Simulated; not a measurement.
Reactions of CH4B2ClFO, SMILES `COBB(F)Cl`.

Gas-phase electronic energies from the program, PBE0-D4/def2-TZVP geometries. CCSD(T)/CBS is the MP2 limit (def2-TZVPP, def2-QZVPP) plus CCSD(T) − MP2 in def2-TZVPP, frozen cores. This one scheme is used for every species, atoms too. DFT in def2-TZVPP. No spin–orbit coupling; open shells (•) take unrestricted orbitals. Spin–orbit coupling would lower the free atoms: a little for B, C, Cl, F, O. For Ge outer-core shells are correlated without core-valence functions, so the limit isn't a true one: a few kJ/mol of doubt a bond, and 10 to 20 or more in all where bonds break to atoms. Scalar relativity is left out up to krypton. Each species was taken in one conformer, which may not be the lowest.

| reaction | HF/CBS(def2) (kcal/mol) | CCSD/CBS(def2) (kcal/mol) | PBE-D4 (kcal/mol) | B2PLYP (kcal/mol) | CCSD(T)/CBS(def2) (kcal/mol) |
| --- | --- | --- | --- | --- | --- |
| `COBB(F)Cl` + `[SiH3]S` → `FB(S)Cl` + `COB[SiH3]` | 0.6 | -1.6 | -4.6 | -2.6 | -2.2 |
| `COBB(F)Cl` + `ClCCl` → `FB(Cl)CCl` + `COBCl` | -45.8 | -44.5 | -42.4 | -44.6 | -44.3 |
| `COBB(F)Cl` + `N#C[SiH3]` → `N#CB(F)Cl` + `COB[SiH3]` | 5.0 | 3.2 | -0.3 | 2.2 | 2.7 |
| `COBB(F)Cl` + `CC[SiH3]` → `FB(Cl)C[SiH3]` + `CBOC` | -24.7 | -25.2 | -24.4 | -25.1 | -25.2 |
| `COBB(F)Cl` → 2 B• + C• + Cl• + F• + 4 H• + O• | 727.2 | 942.3 | 987.5 | 954.3 | 957.3 |
| `COBB(F)Cl` → `F[B]Cl`• + `[BH]OC`• | 78.0 | 102.7 | 99.4 | 100.0 | 104.0 |
| `COBB(F)Cl` + `S[CH2][GeH3]` → `COBCS` + `F[B](Cl)[GeH3]` | -7.4 | -8.5 | -10.4 | -9.0 | -8.8 |

Largest T1 diagnostic: 0.015, for `[BH]OC`•.

Wall-clock times of runs on species here (3 to 12 atoms): PBE-D4/def2-TZVPP single point (17 runs), 0.65 to 3.6 s each; PBE0-D4/def2-TZVP vibrational analysis (15 runs), 6 s to 2.6 min each. They ran on 2 to 4 threads of various AMD EPYC, Arm Neoverse and Intel Xeon processors (where recorded). Some hosts were shared with other jobs. The program was a development build.
